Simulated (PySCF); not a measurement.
# Ac⁴⁶⁺: ionisation energy

Ac⁴⁶⁺ [Kr] 4d7 (4F) → Ac⁴⁷⁺ [Kr] 4d6 (5D), as a difference of total energies. Calculation: PySCF 2.14, in an uncontracted even-tempered set (18 s from 5.4 bohr⁻², ratio 2.5; 14 p from 7 bohr⁻², ratio 2.5; 9 d from 7 bohr⁻², ratio 2.5; 4 f from 34 bohr⁻², ratio 2.7; 3 g from 50 bohr⁻², ratio 2.7); scalar relativity by spin-free X2C-1e. Correlated levels: outer shells: [Ar] 3d10 frozen; virtual orbitals above 40 to 60 times the deepest correlated orbital energy dropped. The calculations carry no spin-orbit coupling.

| method | ionisation energy (eV) |
| --- | --- |
| UHF | 2516.6 |
| LDA | 2518.5 |
| PBE | 2518.7 |
| PBE0 | 2518.7 |
| r2SCAN | 2518.6 |
| MP2 (outer shells) | 2516.8 |
| SCS-MP2 (outer shells) | 2516.9 |

Spin-orbit coupling is strong in these open shells (close to jj coupling). The scalar numbers leave it out and a first-order estimate fails, so it can dominate the gap to the real levels.

Breit and QED terms and the two-electron picture change are absent.

For comparison: 2503 ± 4 eV (theoretical estimate listed by NIST; NIST Atomic Spectra Database, ionization energies).
